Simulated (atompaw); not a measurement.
How hard is this Ra (Z = 88) PAW (atompaw) potential?

| Property | Result |
| --- | --- |
| Element | Ra (Z = 88) |
| Generator | atompaw 4.2.0.5 |
| Type | PAW |
| Functional | PBE |
| Relativity | scalar-relativistic |
| Frozen core | [Xe] 4f14 5d10 |
| Valence charge | 10 |
| Reference configuration | 6s2 6p6 6d0 7s1.5 7p0 (charge +0.5) |
| Partial waves | 6s (bound): rc 2.95 bohr; 7s (bound): rc 2.75 bohr; 6p (bound): rc 3.00 bohr; 7p (bound, empty): rc 3.00 bohr; 6d (bound, empty): rc 3.00 bohr; 6d channel at 1.1 Ry: rc 3.00 bohr |
| Local potential | troulliermartins scheme with l = 3 at -0.5 Ry, radius 2.75 bohr |
| Core correction | smooth core density matched at 2.05 bohr |
| Augmentation charge | gaussian compensation charge, radius 2.30 bohr; PAW radius 3.00 bohr; waves and projectors: custom rrkj gramschmidtortho |

The pseudo-atom Hamiltonian at the reference potential is diagonalised in spherical Bessel functions j_l(qr) that vanish at 20 bohr, with q² up to the cutoff. All-electron valence levels (Ry): 6s -2.7691, 7s -0.3986, 6p -1.4160, 7p -0.2024, 6d -0.2651.

Q: How do the lowest levels (Ry) of each channel move with the cutoff, and are there ghosts?

A:

```csv
cutoff (Ry),s #1,s #2,s #3,s #4,p #1,p #2,d #1,d #2,f #1,f #2,Σ f·Δε (mRy)
8,-2.7745,-2.2525,-0.3533,-0.0790,-1.4149,-0.1979,-0.2637,-0.0390,0.0004,0.0919,85.1
10,-4.8674,-2.7686,-0.3949,-0.0879,-1.4158,-0.2005,-0.2648,-0.0392,0.0000,0.0905,7.5
12,-6.7171,-2.7691,-0.3982,-0.0885,-1.4158,-0.2019,-0.2651,-0.0392,-0.0004,0.0884,1.5
15,-8.1781,-2.7691,-0.3986,-0.0886,-1.4159,-0.2024,-0.2651,-0.0392,-0.0016,0.0833,0.4
18,-9.7737,-2.7691,-0.3986,-0.0886,-1.4160,-0.2024,-0.2651,-0.0392,-0.0028,0.0777,0.2
21,-10.3691,-2.7691,-0.3986,-0.0886,-1.4160,-0.2024,-0.2651,-0.0392,-0.0044,0.0704,0.1
400,-10.7256,-2.7691,-0.3986,-0.0886,-1.4160,-0.2024,-0.2651,-0.0392,-0.0093,0.0522,0.0
```

Result: ghost state, extra bound levels that the all-electron valence spectrum of the same l lacks: s at -145.9 eV (a true bound ghost makes a file unfit for plane-wave use); 10 mRy is reached at 10 Ry and 1 mRy at 15 Ry.

The atompaw run behind this took 31 s (wall time) on one thread (processor not recorded).
